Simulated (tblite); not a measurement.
Species: C₁₁H₇N.
Numbering: `[C-:1]#[N+:2][c:3]1[cH:4][cH:5][c:6]2[cH:7][cH:8][cH:9][cH:10][c:11]2[cH:12]1` (hydrogens: H13 on C4; H14 on C5; H15 on C7; H16 on C8; H17 on C9; H18 on C10; H19 on C12)

Level: GFN2-xTB in tblite, geometry and Hessian alike; calculated harmonic values, unscaled, isolated species. Errors from tens to a few hundred cm⁻¹ against measured bands are possible.

Harmonic wavenumbers (cm⁻¹): 83.7, 137.4, 162.3, 200.9, 333.3, 336.6, 383.1, 386.6, 444.8, 472.4, 510.5, 510.6, 587.4, 608.9, 676.1, 720.6, 756.9, 799.5, 833.9, 866.3, 869.3, 879.2, 913.5, 920.8, 930.0, 964.8, 1079.4, 1137.1, 1167.4, 1167.6, 1179.4, 1224.2, 1244.9, 1256.8, 1330.9, 1368.2, 1397.4, 1428.1, 1448.5, 1500.4, 1560.7, 1597.2, 1610.2, 2200.8, 3074.4, 3075.6, 3078.9, 3085.0, 3086.5, 3094.4, 3095.6.

A = 2765, B = 634.0, C = 515.8 MHz; mass 153.058 u (most abundant isotopes); point group Cs, symmetry number 1.

Q: What is the zero-point energy?

A: Half the sum of the wavenumbers: 30890 cm⁻¹ = 88.32 kcal/mol.

Q: What is S at 298.15 K and 1 bar for an ideal gas of classical rigid rotors and harmonic oscillators?

A: Translation 41.01, rotation 30.25, vibration 22.23: S = 93.5 cal/(mol K).

Q: And Cp and H(298.15 K) − H(0)?

A: Cp = 38.62 cal/(mol K), of which vibrations give 30.67 (their classical limit is 51 R = 101.3); H(298.15 K) − H(0) = 6.34 kcal/mol without the zero-point energy, 3.97 from vibrations.

Q: What must be added to the electronic energy to get the Gibbs energy at 298.15 K and 1 bar?

A: ZPE + [H(298.15 K) − H(0)] − T·S = 88.32 + 6.34 − 27.87 = 66.79 kcal/mol.

Q: How do the functions run with temperature in this model?

A: 
```csv
T (K),S (cal/(mol K)),Cp (cal/(mol K)),H − H(0) (kcal/mol),G − H(0) (kcal/mol),ln q(vib)
100,66.8,15.2,1.07,-5.60,0.69
200,80.6,26.5,3.14,-12.99,2.41
300,93.7,38.8,6.41,-21.71,4.52
500,118.7,59.5,16.38,-42.99,9.33
800,151.2,78.0,37.30,-83.64,16.80
1000,169.4,85.4,53.68,-115.74,21.54
```

q(vib) and H(0) count from the zero-point level.

Q: Which modes carry the vibrational entropy at 298.15 K?

A: 83.7 cm⁻¹: 3.80; 137.4 cm⁻¹: 2.84; 162.3 cm⁻¹: 2.52; 200.9 cm⁻¹: 2.12; 333.3 cm⁻¹: 1.24; 336.6 cm⁻¹: 1.23 cal/(mol K); the other 45 give 8.46 together.

Q: Blend soft modes into free rotors: weight 1/[1 + (100 cm⁻¹/ν̃)⁴] for the oscillator and the rest for a rotor with moment μB/(μ + B), μ = h/(8π²ν), B = 10⁻⁴⁴ kg m². What vibrational entropy results?

A: 21.64 cal/(mol K) in place of 22.23, which changes −T·S at 298.15 K by +0.17 kcal/mol.

Hindered rotation and anharmonicity are outside this model.

Run time: the GFN2-xTB harmonic vibrations run behind this (19 atoms in its input) took 0.71 s of wall time on one thread of Arm Neoverse V2. The host was shared, so the time is rough.
